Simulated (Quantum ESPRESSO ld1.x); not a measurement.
Pa III, 89 electrons, occupied as [Rn] 5f3 (not the ground configuration).

All-electron calculation, scalar-relativistic Kohn-Sham, LDA (Slater exchange, Perdew-Zunger correlation), spin-polarised, spherical densities, point nucleus; open shells are filled with parallel spins first. Program: ld1.x of Quantum ESPRESSO 7.5.

Energy parts (Ry):
part                       energy
total                  -54383.247
kinetic                 63732.593
electron-nucleus      -137450.505
Hartree                 20232.862
exchange-correlation     -898.197

Orbitals (lengths in bohr, moments of r in powers of bohr; <r^-3> diverges for s and p1/2; r(90%) holds 90 % of the orbital's charge):
[
 {"orbital": "1s up", "occ.": "1", "eigenvalue (Ry)": "-8303.84", "<r^2>": "0.0002697", "r(90%)": "0.0257", "<r^-3>": "-"},
 {"orbital": "1s down", "occ.": "1", "eigenvalue (Ry)": "-8303.84", "<r^2>": "0.0002697", "r(90%)": "0.0257", "<r^-3>": "-"},
 {"orbital": "2s up", "occ.": "1", "eigenvalue (Ry)": "-1546.71", "<r^2>": "0.004037", "r(90%)": "0.0909", "<r^-3>": "-"},
 {"orbital": "2s down", "occ.": "1", "eigenvalue (Ry)": "-1546.70", "<r^2>": "0.004037", "r(90%)": "0.0909", "<r^-3>": "-"},
 {"orbital": "2p up", "occ.": "3", "eigenvalue (Ry)": "-1289.57", "<r^2>": "0.003593", "r(90%)": "0.0885", "<r^-3>": "45350"},
 {"orbital": "2p down", "occ.": "3", "eigenvalue (Ry)": "-1289.57", "<r^2>": "0.003593", "r(90%)": "0.0885", "<r^-3>": "45350"},
 {"orbital": "3s up", "occ.": "1", "eigenvalue (Ry)": "-389.432", "<r^2>": "0.02587", "r(90%)": "0.221", "<r^-3>": "-"},
 {"orbital": "3s down", "occ.": "1", "eigenvalue (Ry)": "-389.417", "<r^2>": "0.02587", "r(90%)": "0.221", "<r^-3>": "-"},
 {"orbital": "3p up", "occ.": "3", "eigenvalue (Ry)": "-317.896", "<r^2>": "0.02765", "r(90%)": "0.231", "<r^-3>": "10950"},
 {"orbital": "3p down", "occ.": "3", "eigenvalue (Ry)": "-317.881", "<r^2>": "0.02765", "r(90%)": "0.231", "<r^-3>": "10950"},
 {"orbital": "3d up", "occ.": "5", "eigenvalue (Ry)": "-254.892", "<r^2>": "0.02300", "r(90%)": "0.217", "<r^-3>": "1229"},
 {"orbital": "3d down", "occ.": "5", "eigenvalue (Ry)": "-254.880", "<r^2>": "0.02300", "r(90%)": "0.217", "<r^-3>": "1229"},
 {"orbital": "4s up", "occ.": "1", "eigenvalue (Ry)": "-98.8863", "<r^2>": "0.1199", "r(90%)": "0.466", "<r^-3>": "-"},
 {"orbital": "4s down", "occ.": "1", "eigenvalue (Ry)": "-98.8751", "<r^2>": "0.1199", "r(90%)": "0.466", "<r^-3>": "-"},
 {"orbital": "4p up", "occ.": "3", "eigenvalue (Ry)": "-75.5164", "<r^2>": "0.1398", "r(90%)": "0.507", "<r^-3>": "2863"},
 {"orbital": "4p down", "occ.": "3", "eigenvalue (Ry)": "-75.5062", "<r^2>": "0.1398", "r(90%)": "0.507", "<r^-3>": "2862"},
 {"orbital": "4d up", "occ.": "5", "eigenvalue (Ry)": "-51.6940", "<r^2>": "0.1528", "r(90%)": "0.539", "<r^-3>": "291.9"},
 {"orbital": "4d down", "occ.": "5", "eigenvalue (Ry)": "-51.6830", "<r^2>": "0.1528", "r(90%)": "0.539", "<r^-3>": "291.9"},
 {"orbital": "4f up", "occ.": "7", "eigenvalue (Ry)": "-26.2932", "<r^2>": "0.1540", "r(90%)": "0.563", "<r^-3>": "64.75"},
 {"orbital": "4f down", "occ.": "7", "eigenvalue (Ry)": "-26.2775", "<r^2>": "0.1539", "r(90%)": "0.562", "<r^-3>": "64.75"},
 {"orbital": "5s up", "occ.": "1", "eigenvalue (Ry)": "-22.3146", "<r^2>": "0.5199", "r(90%)": "0.963", "<r^-3>": "-"},
 {"orbital": "5s down", "occ.": "1", "eigenvalue (Ry)": "-22.2622", "<r^2>": "0.5188", "r(90%)": "0.962", "<r^-3>": "-"},
 {"orbital": "5p up", "occ.": "3", "eigenvalue (Ry)": "-15.1352", "<r^2>": "0.6640", "r(90%)": "1.10", "<r^-3>": "667.2"},
 {"orbital": "5p down", "occ.": "3", "eigenvalue (Ry)": "-15.0664", "<r^2>": "0.6621", "r(90%)": "1.09", "<r^-3>": "670.0"},
 {"orbital": "5d up", "occ.": "5", "eigenvalue (Ry)": "-7.53567", "<r^2>": "0.9429", "r(90%)": "1.33", "<r^-3>": "54.41"},
 {"orbital": "5d down", "occ.": "5", "eigenvalue (Ry)": "-7.44749", "<r^2>": "0.9394", "r(90%)": "1.33", "<r^-3>": "54.76"},
 {"orbital": "5f up", "occ.": "3", "eigenvalue (Ry)": "-0.95901", "<r^2>": "3.328", "r(90%)": "2.71", "<r^-3>": "4.369"},
 {"orbital": "5f down", "occ.": "0", "eigenvalue (Ry)": "-0.86563", "<r^2>": "3.552", "r(90%)": "2.81", "<r^-3>": "4.258"},
 {"orbital": "6s up", "occ.": "1", "eigenvalue (Ry)": "-4.16559", "<r^2>": "2.578", "r(90%)": "2.16", "<r^-3>": "-"},
 {"orbital": "6s down", "occ.": "1", "eigenvalue (Ry)": "-4.06237", "<r^2>": "2.595", "r(90%)": "2.17", "<r^-3>": "-"},
 {"orbital": "6p up", "occ.": "3", "eigenvalue (Ry)": "-2.48068", "<r^2>": "3.953", "r(90%)": "2.71", "<r^-3>": "104.2"},
 {"orbital": "6p down", "occ.": "3", "eigenvalue (Ry)": "-2.39463", "<r^2>": "4.015", "r(90%)": "2.73", "<r^-3>": "101.9"}
]

The highest occupied level is 5f up at -13.048 eV. The density falls to 0.001 e/bohr^3 at r = 3.88 bohr.

Timing: the calculation behind this took 2.4 s of wall time on one thread (processor not recorded).
